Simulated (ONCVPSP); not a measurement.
## Configuration tests for curium (ONCV)

ONCVPSP 4.0.1 input, shortened (lines: element, Z, core and valence counts, functional; n l f; lmax; l rc ep ncon nbas qcut; lloc lpopt rc5 dvloc0; l nproj debl; icmod fcfact rcfact), PBE, scalar-relativistic:

```
  Cm 96.00   13    6        4      upf
    1    0    2.00
    2    0    2.00
    2    1    6.00
    3    0    2.00
    3    1    6.00
    3    2   10.00
    4    0    2.00
    4    1    6.00
    4    2   10.00
    4    3   14.00
    5    0    2.00
    5    1    6.00
    5    2   10.00
    5    3    7.00
    6    0    2.00
    6    1    6.00
    6    2    1.00
    7    0    1.50
    7    1    0.50
    3
    0    2.40    0.00    3    6    4.30
    1    2.80    0.00    3    6    5.50
    2    3.55    0.00    4    8    5.10
    3    1.25    0.00    5   10   15.20
    4    1    1.00    0.00
    0    2    3.20
    1    2    1.00
    2    2    2.90
    3    1    1.60
    2    0.60    0.70
```

Energies are relative to the spin-unpolarised reference configuration 5f7 6s2 6p6 6d1 7s1.5 7p0.5; without spin polarisation the order of configurations can differ from experiment.

| valence configuration | charge | ΔE all-electron (eV) | error AE − PS (meV) |
| --- | --- | --- | --- |
| 5f7 6s2 6p6 6d1 7s2 7p0 | 0 | -1.740 | +0.7 |
| 5f7 6s2 6p5 6d1 7s2 7p0 | +1 | 28.851 | -91 |

(1) What are ΔE and the potential's error for 5f7 6s2 6p6 6d1 7s0 7p0?

(2) What are ΔE and the potential's error for 5f7 6s2 6p6 6d1 7s1 7p0?

Levels in the configuration 5f7 6s2 6p6 6d1 7s0 7p0:

```
level  all-electron (eV)  pseudo (eV)
   5f            -20.657      -20.704
   6s            -69.968      -70.021
   6p            -39.802      -39.784
   6d            -14.524      -14.506
```

Note: ghosts flagged at negative energy: s at -160.1 eV, p at -39.9 eV; GHOST(+) flagged for d at 91.2 eV. A true bound ghost makes a file unfit for plane-wave use.

Answers

(1) ΔE = 18.234 eV all-electron; the error (AE − PS) is -14 meV.

(2) ΔE = 5.402 eV all-electron; the error (AE − PS) is -3.5 meV.

The ONCVPSP run behind this took 11 s (wall time) on one thread (processor not recorded).
